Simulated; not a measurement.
`N=C1O[CH]1[Zn][F]` + NH₃ → `N=C1OC1N` + `[F][ZnH]`  (substitution at a C–Zn bond)

Isolated molecules relaxed with PBE0-D4/def2-TZVP; ΔE leaves out vibrations. CCSD(T)/CBS is the MP2 limit (def2-TZVPP, def2-QZVPP) plus CCSD(T) − MP2 in def2-TZVPP, frozen cores. This one scheme is used for every species. DFT in def2-TZVPP. Scalar relativity is left out up to krypton. One conformer a species, not always the lowest.

`N=C1O[CH]1[Zn][F]`:

Cartesian coordinates in Å:
```
N 1.365 1.519 -0.291
C 0.302 0.872 -0.273
O -0.989 0.967 0.060
C -0.436 -0.331 -0.508
Zn -0.372 -1.824 0.697
F -0.327 -3.186 1.786
H 1.233 2.466 0.060
H -0.777 -0.483 -1.531
```

NH₃:

```xyz
4

N    -0.221   -0.002   -0.175
H    -0.468    0.356    0.740
H     0.158   -0.931   -0.037
H     0.531    0.577   -0.527
```

`N=C1OC1N`:

```xyz
9

N     0.233   -1.200    1.661
C     0.112   -0.814    0.477
O     0.597   -1.008   -0.735
C    -0.524    0.108   -0.418
N    -0.209    1.428   -0.478
H     0.936   -1.935    1.730
H    -1.431   -0.192   -0.930
H    -0.291    1.880   -1.375
H     0.579    1.732    0.069
```

`[F][ZnH]`:

Cartesian coordinates in Å:
```
F 0.261 0.137 1.642
Zn -0.013 -0.007 -0.080
H -0.248 -0.130 -1.563
```

CCSD(T)/CBS gives +7.8 kJ/mol.

**Question.** Another level gave -5.5 kJ/mol. Which?
A. revPBE/def2-TZVPP
B. BLYP-D4/def2-TZVPP
C. CCSD(T)/def2-TZVPP
D. HF/def2-TZVPP

**Answer.** A. revPBE -5.5, BLYP-D4 -10.5, CCSD(T)/def2-TZVPP 5.4, HF/def2-TZVPP 0.2 kJ/mol.

Largest T1 diagnostic among the species: 0.018.

At CCSD(T), def2-SVP lies −15.1 kJ/mol from the extrapolated value and def2-TZVPP −2.5 kJ/mol. From PBE to PBE0 (25 % exact exchange), in def2-TZVPP and without D4, ΔE moves by +4.5 kJ/mol.

CCSD(T)/CBS has its own doubt, a few kJ/mol, so smaller differences from it don't rank the levels.

Wall times of runs on species here (3 to 9 atoms): BLYP-D4/def2-TZVPP single point (4 runs), 0.46 to 2.5 s each on 2 to 4 threads; CCSD(T)/def2-SVP single point (2 runs), 0.51 to 5.5 s each on 2 threads; MP2/def2-QZVPP single point, 24 s on 2 threads; PBE0-D4/def2-TZVP vibrational analysis (4 runs), 7.5 s to 2.6 min each on 2 to 4 threads. They ran on AMD EPYC 7R13 or Arm Neoverse V1. The hosts were shared, so the times are rough. The program was a development build.
